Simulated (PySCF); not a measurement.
Computed shifts of a molecule C3H5FO, PBE/pcSseg-1 (PySCF), GIAO, gas phase, equivalent atoms averaged, in ppm (number of nuclei): ¹³C: 172.1 (1), 61.2 (1), 56.8 (1). ¹⁹F: -111.9 (1). ¹H: 3.95 (3), 3.71 (2). References: ¹³C against TMS (σ = 182.0 ppm); ¹⁹F against CFCl3 (σ = 133.6 ppm); ¹⁷O against H2O (σ = 334.3 ppm); ¹H against TMS (σ = 31.49 ppm), references at their B3LYP-D3(BJ)/def2-TZVP geometries, non-relativistic. Coordinates come from a r2SCAN-D4/def2-SVP optimisation. The geometry has at least one imaginary mode, so it is a saddle point at that level. Other conformers were not sampled.

### Question
Identify the compound among the candidates.
A) FC1COC1
B) C=C(F)OC
C) O[C@H]1C[C@@H]1F
D) C[C@H](F)C=O

### Answer
B, C=C(F)OC
